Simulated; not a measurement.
Np, configuration [Rn] 5f4 6d1 7s2.

Method: Dirac Kohn-Sham, PBE, spin-unpolarised, spherical densities, finite nucleus; open shells fill j = l - 1/2 first; Fermi nuclear charge, rms radius 5.7436 fm; computed with a radial shooting solver on a logarithmic mesh with Libxc functionals.

Energy parts (Ry):
total: -57720.1811
kinetic: 70994.7665
electron-nucleus: -149236.5914
Hartree: 21497.8392
exchange-correlation: -976.1955

Orbitals (lengths in bohr, moments of r in powers of bohr; <r^-3> diverges for s and p1/2):
orbital  occ.  eigenvalue (Ry)  <r^-3>      <r^2>  small-component weight
1s1/2       2        -8726.822       -  0.0002542                1.30e-01
2s1/2       2        -1636.690       -   0.003737                3.08e-02
2p1/2       2        -1580.534       -   0.002565                3.10e-02
2p3/2       4        -1283.703   36750   0.003729                2.61e-02
3s1/2       2        -414.6538       -    0.02417                1.06e-02
3p1/2       2        -388.7105       -    0.02167                1.06e-02
3p3/2       4        -320.1271    9159    0.02778                9.13e-03
3d3/2       4        -278.5462    1632    0.02081                9.02e-03
3d5/2       6        -264.7093    1248    0.02244                8.66e-03
4s1/2       2        -106.3568       -     0.1119                3.86e-03
4p1/2       2        -94.54986       -     0.1113                3.76e-03
4p3/2       4        -76.57236    2430     0.1386                3.21e-03
4d3/2       4        -57.64301   407.0     0.1377                3.00e-03
4d5/2       6        -54.34618   302.8     0.1463                2.86e-03
4f5/2       6        -29.45968   75.20     0.1392                2.52e-03
4f7/2       8        -28.59249   70.28     0.1434                2.47e-03
5s1/2       2        -23.75451       -     0.4781                1.25e-03
5p1/2       2        -19.12161       -     0.5181                1.16e-03
5p3/2       4        -14.81371   580.0     0.6453                9.66e-04
5d3/2       4         -7.99616   80.60     0.8146                7.71e-04
5d5/2       6         -7.35506   59.09     0.8694                7.28e-04
5f5/2       4         -0.31643   6.452      2.480                3.24e-04
5f7/2       0         -0.24648   5.813      2.701                3.06e-04
6s1/2       2         -3.61750       -      2.324                3.05e-04
6p1/2       2         -2.27210       -      2.926                2.43e-04
6p3/2       4         -1.57235   89.50      3.897                1.83e-04
6d3/2       1         -0.18158   4.921      12.00                6.39e-05
6d5/2       0         -0.14469   3.249      14.06                5.47e-05
7s1/2       2         -0.31097       -      18.37                3.63e-05

The highest occupied level is 6d3/2 at -2.470 eV. The configuration is held as typed, so some empty levels lie below it. The density falls to 0.001 e/bohr^3 at r = 5.32 bohr. For comparison, the ionisation energy in NIST's Atomic Spectra Database is 6.266 eV (measured). In exact Kohn-Sham theory the highest level is minus the ionisation energy, but local and semilocal functionals leave it too shallow, through self-interaction and a potential that decays too fast; potentials with the right tail come closer. The electron density at the nucleus is 6.755e+06 e/bohr^3. Summed over all electrons, <r^2> = 102.7 bohr^2, which gives a Langevin (diamagnetic) susceptibility term of -81.3 x 10^-6 cm^3/mol.

Beside tabulated values, note that spin-unpolarised runs miss the spin-polarisation part of the exchange energy of open shells.

Timing: the calculation behind this took 5.5 s of wall time on one thread (processor not recorded).
